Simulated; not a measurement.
Compare A (`B[SiH2]CCl`) with its isomer B (`BC([SiH3])Cl`).

Isolated molecules relaxed with PBE0-D4/def2-TZVP; ΔE leaves out vibrations. CCSD(T)/CBS adds triple-zeta CCSD(T) − MP2 to the extrapolated MP2 energy (def2 sets, frozen cores). DFT in def2-TZVPP. B3LYP here is the variant with VWN-RPA as its local correlation; programs differ in this. Each species was taken in one conformer, which may not be the lowest. Close contacts that the SMILES don't draw, and that count in the energies: Cl···B 2.22 Å in `B[SiH2]CCl`.

Task: Which is lower in electronic energy at CCSD(T)/CBS, and by how much? (An estimate is asked.)

Result: the program gave: B, by 9.8 kcal/mol.

Task: Give E(B) − E(A) in kcal/mol with B3LYP-D4, PBE-D4, LDA (SPW92), MP2/def2-TZVPP, ωB97M-V, CCSD(T)/def2-SVP, CCSD(T)/def2-TZVPP. (An estimate is asked.)

Result: The calculation gave: B3LYP-D4 -10.7, PBE-D4 -6.3, LDA (SPW92) -4.7, MP2/def2-TZVPP -10.4, ωB97M-V -10.0, CCSD(T)/def2-SVP -11.3, CCSD(T)/def2-TZVPP -9.8. None reverses the order clearly.

Task: Does the order hold for the free energy at 298.15 K (harmonic terms from PBE0-D4)? (Estimate.)

Result: the program gave: Yes: G(B) − G(A) = -11.8 kcal/mol, for one conformer each. Modes under 60 cm⁻¹, often nearly free rotors, make the harmonic entropy too high.

Largest T1 diagnostic: 0.011.

From BLYP to BHLYP (50 % exact exchange), in def2-TZVPP and without D4, E(B) − E(A) moves by −2.0 kcal/mol. In def2-TZVPP, CCSD(T) changes the Hartree–Fock value by +7.2 kcal/mol (the triples alone add +1.1 kcal/mol) and MP2 changes it by +6.5 kcal/mol.

Wall-clock times of runs on species here (10 atoms): PBE-D4/def2-TZVPP single point (2 runs), 3.6 to 5 s each; B3LYP-D4/def2-TZVPP single point (2 runs), 7 to 13 s each; wB97M-V/def2-TZVPP single point (2 runs), 17 to 25 s each; PBE0-D4/def2-TZVP vibrational analysis (2 runs), 2.9 to 4.4 min each. They ran on 2 threads of Arm Neoverse V2 or Intel Xeon Platinum 8259CL. The hosts were shared, so the times are rough. The program was a development build.
